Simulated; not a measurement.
Reactions of `[NH2][AlH][Cl]`.

Gas-phase electronic energies from the program, PBE0-D4/def2-TZVP geometries. CCSD(T)/CBS adds triple-zeta CCSD(T) − MP2 to the extrapolated MP2 energy (def2 sets, frozen cores). This one scheme is used for every species, atoms too. DFT in def2-TZVPP. B3LYP here is the variant with VWN-RPA as its local correlation; programs differ in this. No spin–orbit coupling; open shells (•) take unrestricted orbitals. Spin–orbit coupling would lower the free atoms: a little for Cl. Bonds to Br, Zn are less sure, by a few kJ/mol each and by 10 to 20 or more in all where they break to atoms, as the def2 sets lack core-valence functions. Scalar relativity is left out up to krypton. Each species was taken in one conformer, which may not be the lowest. Close contacts that the SMILES don't draw, and that count in the energies: O···B 1.68 Å in `BCO`.

```tsv
reaction	B3LYP-D4 (eV)
`[NH2][AlH][Cl]` + `CNC` → `C[N](C)[AlH][NH2]` + HCl	0.86
`[NH2][AlH][Cl]` + CH₃OH → `C[O][AlH][Cl]` + NH₃	-0.47
`[NH2][AlH][Cl]` + `O=C([SiH3])O[SiH3]` → `[NH2][AlH][C](=O)O[SiH3]` + `[SiH3]Cl`	0.62
`[NH2][AlH][Cl]` + `BCO` → `BC[O][AlH][Cl]` + NH₃	-0.52
`[NH2][AlH][Cl]` + `BCOC` → `BC[O][AlH][Cl]` + CH₃NH₂	-0.40
`[NH2][AlH][Cl]` + `[NH2][Zn][SH]` → `[NH2][Zn][AlH][Cl]` + `NS`	2.61
`[NH2][AlH][Cl]` + `[SiH3]N[SiH]1CO1` → `[Cl][AlH][SiH]1CO1` + `NN[SiH3]`	3.60
`[NH2][AlH][Cl]` + Cl• → `[NH2][Al][Cl]`• + HCl	-0.72
`[NH2][AlH][Cl]` + `[CH3]`• → `[NH2][Al][Cl]`• + CH₄	-1.00
`[NH2][AlH][Cl]` + `BO[SiH](C)Br` → `[NH2][Al]([Cl])[Br]` + `BO[SiH2]C`	-0.52
```

**Question.** Give the CCSD(T)/CBS values in the same order. (Best estimate.)

**Answer.** The program gave: 0.88, -0.44, 0.63, -0.42, -0.38, 2.76, 3.76, -0.75, -0.98, -0.53 eV.

Largest T1 diagnostic: 0.016, for `O=C([SiH3])O[SiH3]`.

Wall-clock times of runs on species here (2 to 14 atoms): PBE0-D4/def2-TZVPP single point (26 runs), 0.2 to 4.6 s each; B3LYP-D4/def2-TZVPP single point (26 runs), 0.25 to 7.5 s each; PBE0-D4/def2-TZVP relaxation (26 runs), 0.65 s to 1.9 min each; CCSD(T)/def2-TZVPP single point (24 runs), 0.25 s to 6.2 min each; PBE0-D4/def2-TZVP vibrational analysis (21 runs), 1.5 s to 2.6 min each. They ran on 2 to 4 threads of various AMD EPYC, Arm Neoverse and Intel Xeon processors (where recorded). Some hosts were shared, so the times are rough. The program was a development build.
